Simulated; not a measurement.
Species: P III. Configuration: [Ne] 3s2 3p1 (the NIST ground configuration). All-electron calculation, non-relativistic Kohn-Sham, r2SCAN, spin-polarised, spherical densities, point nucleus; open shells are filled with parallel spins first; meta-GGA in the generalised Kohn-Sham scheme. Program: a radial shooting solver on a logarithmic mesh with Libxc functionals.

Normalised radial functions P(r) = r R(r), r in bohr:

r	3s up	3s down
0.003799	0.0351	0.0352
0.005533	0.0497	0.0499
0.008059	0.0697	0.0699
0.01174	0.0959	0.0962
0.01709	0.1283	0.1288
0.0249	0.1647	0.1653
0.03626	0.1980	0.1987
0.05281	0.2134	0.2140
0.07692	0.1868	0.1874
0.112	0.0912	0.0914
0.1632	-0.0829	-0.0833
0.2376	-0.2895	-0.2905
0.3461	-0.4004	-0.4015
0.5041	-0.2625	-0.2620
0.7342	0.1496	0.1529
1.069	0.6340	0.6353
1.557	0.8370	0.8364
2.268	0.6041	0.6023
3.304	0.2262	0.2276
4.811	0.0352	0.0375
7.008	0.0017	0.0020

3s up: eigenvalue -35.063 eV, 2 radial nodes at r = 0.139, 0.653 bohr, <r> = 1.76 bohr, 90 % of the charge inside 2.61 bohr. 3s down: eigenvalue -33.215 eV, 2 radial nodes at r = 0.139, 0.651 bohr, <r> = 1.76 bohr, 90 % of the charge inside 2.62 bohr.

Time and hardware: the run behind this needed 0.16 s of wall time on one thread (processor not recorded).
